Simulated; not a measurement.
One change: `[CH3][SnH]([F])[SH]` becomes `[CH3][Sn]([F])([F])[SH]`.

PBE0-D4/def2-TZVP geometries, multiplicity 1. Each molecule was computed in one conformer, which needn't be the lowest.

Elements past krypton have def2 core potentials.

| property | `[CH3][SnH]([F])[SH]` |
| --- | --- |
| HOMO–LUMO gap (PBE0/def2-TZVPP) / eV | 7.05 |
| HOMO energy (B3LYP/def2-TZVPP) / eV | -7.42 |
| ideal-gas entropy at 298 K and 1 bar (rigid rotor, harmonic PBE0-D4/def2-TZVP) / J/(mol·K) | 369 |
| LUMO energy (PBE0/def2-TZVPP) / eV | -0.63 |
| HOMO energy (PBE0/def2-TZVPP) / eV | -7.68 |
| zero-point energy (PBE0-D4/def2-TZVP) / kJ/mol | 142.0 |

Task: What does the change do to each property? (Best estimate.)

Result: the program gave:
```csv
property,`[CH3][Sn]([F])([F])[SH]`,shift
HOMO–LUMO gap (PBE0/def2-TZVPP) / eV,6.65,-0.40
HOMO energy (B3LYP/def2-TZVPP) / eV,-7.87,-0.45
"ideal-gas entropy at 298 K and 1 bar (rigid rotor, harmonic PBE0-D4/def2-TZVP) / J/(mol·K)",406,37
LUMO energy (PBE0/def2-TZVPP) / eV,-1.48,-0.85
HOMO energy (PBE0/def2-TZVPP) / eV,-8.14,-0.46
zero-point energy (PBE0-D4/def2-TZVP) / kJ/mol,129.0,-13.0
```

With PBE0 the HOMO falls by 0.46 eV and the LUMO falls by 0.85 eV, so the gap narrows by about 0.39 eV. PBE moves the HOMO by -0.41 eV and ωB97M-V by -0.48 eV. Modes under 60 cm⁻¹, often nearly free rotors, make the harmonic entropy too high.

B3LYP here is the variant with VWN-RPA as its local correlation; programs differ in this.

Wall-clock times of runs on species here (9 atoms): PBE0-D4/def2-TZVPP single point (2 runs), 2 to 3.4 s each; B97M-V/def2-TZVPP single point (2 runs), 5.5 to 11 s each; wB97M-V/def2-TZVPP single point (2 runs), 7 to 13 s each; PBE0-D4/def2-TZVP relaxation (2 runs), 30 s to 3.1 min each; PBE0-D4/def2-TZVP vibrational analysis (2 runs), 2.4 to 2.5 min each. They ran on 4 threads (processor not recorded). The program was a development build.
